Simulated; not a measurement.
The numbers below are computed, except where a source is named.
Sg9+, 97 electrons, occupied as [Rn] 5f11 (the NIST ground configuration).

Level of theory: Dirac Kohn-Sham, PBE, spin-unpolarised, spherical densities, point nucleus; open shells fill j = l - 1/2 first (a radial shooting solver on a logarithmic mesh with Libxc functionals).

Energy parts (eV):
part                       energy
total                 -1110413.63
kinetic                1519368.13
electron-nucleus      -3001548.83
Hartree                 388766.00
exchange-correlation    -16998.93

Orbitals (lengths in bohr, moments of r in powers of bohr; r(90%) holds 90 % of the orbital's charge):
orbital  occ.  eigenvalue (eV)      <r^2>  r(90%)  small-component weight
1s1/2       2        -166084.9  0.0001687  0.0204                1.81e-01
2s1/2       2        -32981.43   0.002426  0.0715                4.39e-02
2p1/2       2        -31906.72   0.001610  0.0610                4.41e-02
2p3/2       4        -23910.67   0.002764  0.0775                3.45e-02
3s1/2       2        -8795.016    0.01591   0.174                1.53e-02
3p1/2       2        -8315.256    0.01408   0.167                1.53e-02
3p3/2       4        -6405.419    0.02008   0.197                1.25e-02
3d3/2       4        -5707.277    0.01479   0.175                1.24e-02
3d5/2       6        -5360.600    0.01634   0.183                1.17e-02
4s1/2       2        -2530.994    0.07197   0.361                5.87e-03
4p1/2       2        -2308.036    0.07063   0.361                5.75e-03
4p3/2       4        -1775.882    0.09540   0.418                4.67e-03
4d3/2       4        -1442.272    0.09158   0.416                4.44e-03
4d5/2       6        -1351.933    0.09882   0.432                4.21e-03
4f5/2       6        -912.9345    0.08664   0.418                3.86e-03
4f7/2       8        -886.9936    0.08988   0.425                3.76e-03
5s1/2       2        -722.0523     0.2847   0.710                2.14e-03
5p1/2       2        -627.1993     0.2998   0.733                2.02e-03
5p3/2       4        -480.9878     0.4020   0.848                1.60e-03
5d3/2       4        -346.1215     0.4643   0.923                1.38e-03
5d5/2       6        -324.6252     0.5016   0.960                1.29e-03
6s1/2       2        -221.4573      1.181    1.44                6.31e-04
6p1/2       2        -188.4642      1.350    1.55                5.53e-04
5f5/2       6        -168.5128     0.7337    1.20                8.89e-04
5f7/2       5        -164.3142     0.7637    1.22                8.57e-04
6p3/2       4        -156.5108      1.815    1.79                4.22e-04
6d3/2       0        -114.9098      2.502    2.12                3.10e-04
6d5/2       0        -111.0633      2.674    2.19                2.93e-04
7s1/2       0        -100.0602      4.335    2.73                2.12e-04
7p1/2       0         -88.3285      5.033    2.95                1.89e-04
7p3/2       0         -78.4835      6.251    3.28                1.62e-04
6f5/2       0         -70.8385      4.872    2.97                1.77e-04
6f7/2       0         -70.1859      4.981    3.00                1.75e-04

The highest occupied level is 6p3/2 at -156.51 eV. For comparison, the ionisation energy in NIST's Atomic Spectra Database is 170 eV (theoretical). In exact Kohn-Sham theory the highest level is minus the ionisation energy, but local and semilocal functionals leave it too shallow, through self-interaction and a potential that decays too fast; potentials with the right tail come closer.

Run on one thread of a shared host, so times are rough (Intel(R) Xeon(R) Platinum 8375C CPU @ 2.90GHz): 0.23 s of CPU time, 0.23 s wall, 14 iterations on 2476 mesh points.

Beside tabulated values, note that spin-unpolarised runs miss the spin-polarisation part of the exchange energy of open shells.
